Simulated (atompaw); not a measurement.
## actinium PAW (atompaw): all-electron and pseudo phase curves

- Element: Ac
- Generator: atompaw 4.2.0.5
- Type: PAW
- Functional: PBEsol
- Relativity: scalar-relativistic
- Frozen core: [Rn]
- Valence charge: 3
- Reference configuration: 5f0 6d1 7s1 7p1
- Partial waves: 7s (bound): rc 3.00 bohr; 7s channel at 0.1 Ry: rc 3.00 bohr; 7p (bound): rc 3.00 bohr; 7p channel at 0.55 Ry: rc 3.00 bohr; 6d (bound): rc 3.00 bohr; 6d channel at 2.85 Ry: rc 2.95 bohr; 5f (bound, empty): rc 1.80 bohr; 5f channel at 0.45 Ry: rc 3.00 bohr
- Local potential: troulliermartins scheme with l = 4 at 1 Ry, radius 2.50 bohr
- Core correction: smooth core density matched at 2.85 bohr
- Augmentation charge: sinc compensation charge, radius 2.95 bohr; PAW radius 3.00 bohr; waves and projectors: custom polynom2 7 10 vanderbiltortho

The phase is arctan(r·u′/u) with u = r·R(r), unwrapped; energies in Ry, scanned from -2 to 5 Ry. A pole is an energy at which the radial function vanishes at the test radius. The pseudo phase is shifted by a multiple of π to meet the all-electron one at the reference energy, and phase errors are pseudo minus all-electron; the curves can meet again beyond the range given. Levels narrower than the energy grid can be missing from the lists of poles.

```json
{"channel": "s", "radius (bohr)": "3.01", "reference energy (Ry)": "-0.35", "poles, all-electron": "2.94", "poles, pseudo": "3.10", "unbroken range about the reference energy with phases within 0.05 rad": "the whole range", "phase error 1 Ry above the reference energy (rad)": "+0.004"}
{"channel": "p", "radius (bohr)": "3.01", "reference energy (Ry)": "-0.13", "poles, all-electron": "-1.21, 4.73", "poles, pseudo": "-1.24, 2.04", "unbroken range about the reference energy with phases within 0.05 rad": "-1.5 to 1.4", "phase error 1 Ry above the reference energy (rad)": "-0.001"}
{"channel": "d", "radius (bohr)": "3.01", "reference energy (Ry)": "-0.24", "poles, all-electron": "1.04", "poles, pseudo": "1.03", "unbroken range about the reference energy with phases within 0.05 rad": "below 3.6", "phase error 1 Ry above the reference energy (rad)": "-0.002"}
{"channel": "f", "radius (bohr)": "3.01", "reference energy (Ry)": "-0.09", "poles, all-electron": "0.16, 4.22", "poles, pseudo": "0.16, 3.60", "unbroken range about the reference energy with phases within 0.05 rad": "below 1.3", "phase error 1 Ry above the reference energy (rad)": "-0.005"}
```

Note: ghost states, extra bound levels that the all-electron valence spectrum of the same l lacks: s at -64.8 eV, p at -22.0 eV. A true bound ghost makes a file unfit for plane-wave use.

Phases in the p channel:

```tsv
E (Ry)	all-electron	pseudo
-2.00	0.840	0.640
-1.52	-1.330	-1.386
-1.04	-1.631	-1.635
-0.56	-1.731	-1.731
-0.08	-1.813	-1.813
0.40	-1.921	-1.922
0.88	-2.132	-2.133
1.36	-2.743	-2.792
1.84	-3.876	-4.187
2.32	-4.337	-6.839
2.80	-4.505	-7.514
3.28	-4.590	-7.656
3.76	-4.643	-7.727
4.24	-4.681	-7.773
4.72	-4.712	-7.806
```

Run time: the atompaw run behind this took 12 s (wall time) on one thread (processor not recorded).
